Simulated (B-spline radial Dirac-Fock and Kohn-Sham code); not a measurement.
Magnetic form factor of the 6d shell of Es⁺

System: einsteinium as Es⁺, configuration [Rn] 5f11 6d1 (an excited configuration).

The run's input, task.json:

```json
{"items": [{
  "Z": 99,
  "q": 1,
  "cfg": [[1, 0, 2], [2, 0, 2], [2, 1, 6], [3, 0, 2], [3, 1, 6], [3, 2, 10], [4, 0, 2], [4, 1, 6], [4, 2, 10], [4, 3, 14], [5, 0, 2], [5, 1, 6], [5, 2, 10], [5, 3, 11], [6, 0, 2], [6, 1, 6], [6, 2, 1]],
  "A": 252,
  "rrms": 5.8505,
  "do": ["scatter"],
  "s": [0.0, 0.05, 0.1, 0.15, 0.2, 0.25, 0.3, 0.35, 0.4, 0.45, 0.5, 0.6, 0.7, 0.8, 0.9, 1.0, 1.1, 1.2, 1.4, 1.6, 1.8, 2.0, 2.5, 3.0, 3.5, 4.0, 5.0, 6.0],
  "pz": [0, 0.1, 0.2, 0.3, 0.4, 0.5, 0.6, 0.8, 1.0, 1.2, 1.4, 1.6, 1.8, 2.0, 2.5, 3.0, 4.0, 5.0, 7.0, 10.0, 15.0, 20.0, 30.0, 40.0, 60.0, 100.0],
  "hv_scatter": [8047.8, 10000, 20000, 30000, 50000, 100000, 200000, 500000]
}]}
```

Command: `python xray_run.py task.json out`

These are calculated numbers from a B-spline atomic structure program; the model is relativistic Hartree-Fock (Dirac-Fock) wave functions, averaged over the configuration. ⟨j_K⟩ is the integral of the 6d radial density with the spherical Bessel function j_K(4πsr), s = sin θ/λ.

| s (Å⁻¹) | ⟨j0⟩ | ⟨j2⟩ | ⟨j4⟩ |
| --- | --- | --- | --- |
| 0 | 1.0000 | 0.0000 | 0.0000 |
| 0.05 | 0.7931 | 0.0782 | 0.0033 |
| 0.1 | 0.4068 | 0.1894 | 0.0308 |
| 0.15 | 0.1349 | 0.2098 | 0.0742 |
| 0.2 | 0.0138 | 0.1656 | 0.1006 |
| 0.25 | -0.0229 | 0.1097 | 0.1029 |
| 0.3 | -0.0250 | 0.0645 | 0.0906 |
| 0.35 | -0.0162 | 0.0334 | 0.0732 |
| 0.4 | -0.0060 | 0.0139 | 0.0557 |
| 0.45 | 0.0021 | 0.0030 | 0.0403 |
| 0.5 | 0.0072 | -0.0022 | 0.0277 |
| 0.6 | 0.0102 | -0.0033 | 0.0106 |
| 0.7 | 0.0077 | 0.0000 | 0.0022 |
| 0.8 | 0.0039 | 0.0032 | -0.0008 |
| 0.9 | 0.0009 | 0.0047 | -0.0008 |
| 1 | -0.0007 | 0.0048 | 0.0003 |
| 1.1 | -0.0012 | 0.0040 | 0.0015 |
| 1.2 | -0.0009 | 0.0028 | 0.0025 |
| 1.4 | 0.0005 | 0.0007 | 0.0029 |
| 1.6 | 0.0014 | -0.0003 | 0.0022 |

Radial moments of the shell: ⟨r²⟩ = 12.76, ⟨r⁴⟩ = 304.8, ⟨r⁶⟩ = 11910 in powers of bohr.
